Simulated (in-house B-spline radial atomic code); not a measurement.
## CAM-B3LYP excitations of the polonium ion Po⁴⁺

Method: CAM-B3LYP. Computed with an all-electron radial atomic-structure program (B-spline basis): linear response of the closed shell [Xe] 4f14 5d10 6s2 with the functional's adiabatic kernel; scalar-relativistic (spin-free one-electron X2C), finite nucleus, no spin-orbit coupling, no double excitations, S, P, D and F terms only; shells from n = 4 respond. Only terms of natural parity with L up to 3 were computed.

Spin-orbit coupling is strong here, so these LS terms don't match observed levels.

Command:
```bash
python run_td.py task.json out
```
Settings (radii: box in bohr, nucleus in fm):
```
Z                        84
electrons                80
configuration            [Xe] 4f14 5d10 6s2
hamiltonian              x2c
method                   camb3lyp
box_radius               19.1
rms_radius               5.5628
intervals                70
```

Cost of the run: 4.6 s on 1 thread of Intel(R) Xeon(R) Platinum 8488C (Sapphire Rapids) (shared host).

The lowest states, in the order of their Tamm-Dancoff energies; the method's threshold (minus the highest occupied level) is 56.48 eV. Labels give the largest channel, * marks a mixed state, and oscillator strengths are full-response dipole values. Semilocal kernels can invert the small singlet-triplet splittings of Rydberg terms. Energies in eV:

```csv
state,full response,Tamm-Dancoff,oscillator strength
6s → 6p 3P,12.797,12.891,-
6s → 6p 1P,16.000,16.447,1.62
6s → 6d 3D,29.068,29.075,-
6s → 6d 1D,?,?,-
6s → 7s 3S,30.06,30.06,-
6s → 7s 1S,30.70,30.74,-
6s → 5f 3F,?,?,-
6s → 5f 1F,33.27,33.28,-
5d → 6p 3P,33.30,33.34,-
5d → 6p 3F,33.72,33.74,-
```

Q: Where does 6s → 5f 3F lie?

A: At 32.16 eV in full response, 32.20 eV in Tamm-Dancoff.

Q: Where does 6s → 6d 1D lie?

A: At 29.751 eV in full response, 29.768 eV in Tamm-Dancoff.

Q: How large is the singlet-triplet splitting of 6s → 6p (P terms) in Tamm-Dancoff?

A: 3.56 eV, from the unrounded values.

Q: What polarisabilities and dispersion coefficient does the method give?

A: Dipole 7.482 bohr³, quadrupole 16.65 bohr⁵, C6 41.08 hartree·bohr⁶ for two such species.
